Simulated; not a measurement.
Start from `OC(O)Cl` and change one atom or group to get `C[SiH2]C(O)O`.

PBE0-D4/def2-TZVP geometries, multiplicity 1. Each molecule was computed in one conformer, which needn't be the lowest.

| property | `OC(O)Cl` |
| --- | --- |
| HOMO–LUMO gap (ωB97M-V/def2-TZVPP) / eV | 13.22 |
| HOMO energy (PBE0/def2-TZVPP) / eV | -8.61 |
| size of the dipole moment (B3LYP/def2-TZVPP) / D | 2.17 |
| HOMO energy (B3LYP/def2-TZVPP) / eV | -8.33 |
| HOMO energy (ωB97M-V/def2-TZVPP) / eV | -10.96 |
| LUMO energy (PBE0/def2-TZVPP) / eV | 0.78 |

Problem. Give the same properties after the change, and the shifts. (Estimate.)

Solution. The program gave:
| property | `C[SiH2]C(O)O` | shift |
| --- | --- | --- |
| HOMO–LUMO gap (ωB97M-V/def2-TZVPP) / eV | 12.22 | -1.00 |
| HOMO energy (PBE0/def2-TZVPP) / eV | -7.64 | 0.97 |
| size of the dipole moment (B3LYP/def2-TZVPP) / D | 0.60 | -1.57 |
| HOMO energy (B3LYP/def2-TZVPP) / eV | -7.45 | 0.88 |
| HOMO energy (ωB97M-V/def2-TZVPP) / eV | -9.97 | 0.99 |
| LUMO energy (PBE0/def2-TZVPP) / eV | 0.73 | -0.05 |

With PBE0 the HOMO rises by 0.97 eV and the LUMO falls by 0.05 eV, so the gap narrows by about 1.02 eV. PBE moves the HOMO by 0.83 eV and ωB97M-V by 0.99 eV. Dipoles are sizes alone; their direction can turn.

B3LYP here is the variant with VWN-RPA as its local correlation; programs differ in this.

Positive LUMOs are unbound, so they and the gaps depend on the basis.

Wall times of runs on species here (7 to 13 atoms): PBE0-D4/def2-TZVPP single point (2 runs), 2.1 to 2.5 s each on 2 to 4 threads; B97M-V/def2-TZVPP single point, 6.5 s on 2 threads; PBE0-D4/def2-TZVP relaxation (2 runs), 17 to 22 s each on 2 to 4 threads; PBE0-D4/def2-TZVP vibrational analysis, 63 s on 2 threads. They ran on Arm Neoverse V2 or Intel Xeon Platinum 8488C. The hosts were shared, so the times are rough. The program was a development build.
